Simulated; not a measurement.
Results of a calculation; reference values are marked as such.
Ba, configuration [Kr] 4d10 5s1 5p6 6s2 6p1 (not the ground configuration). Level of theory: scalar-relativistic Kohn-Sham, LDA (Slater exchange, Perdew-Wang correlation), spin-polarised, spherical densities, finite nucleus; open shells are filled with parallel spins first (spin-orbit coupling, left out, can overturn this in heavy ions); Fermi nuclear charge, rms radius 4.8378 fm (a radial shooting solver on a logarithmic mesh with Libxc functionals).

Normalised radial functions P(r) = r R(r), r in bohr:

r           5p up
0.002685   0.0034
0.004304   0.0077
0.0069     0.0173
0.01106    0.0373
0.01759    0.0745
0.02821    0.1341
0.04522    0.1944
0.0725     0.1753
0.1162    -0.0245
0.1863    -0.2799
0.2963    -0.1270
0.4751     0.3881
0.7617     0.1992
1.221     -0.6455
1.958     -0.7878
3.114     -0.2979
4.992     -0.0344
8.003     -0.0008
12.83     0.0000

5p up: eigenvalue -24.100 eV, 3 radial nodes at r = 0.112, 0.334, 0.856 bohr, <r> = 1.85 bohr, 90 % of the charge inside 2.69 bohr.

The run behind this took 0.3 s (wall time) on one thread (processor not recorded).
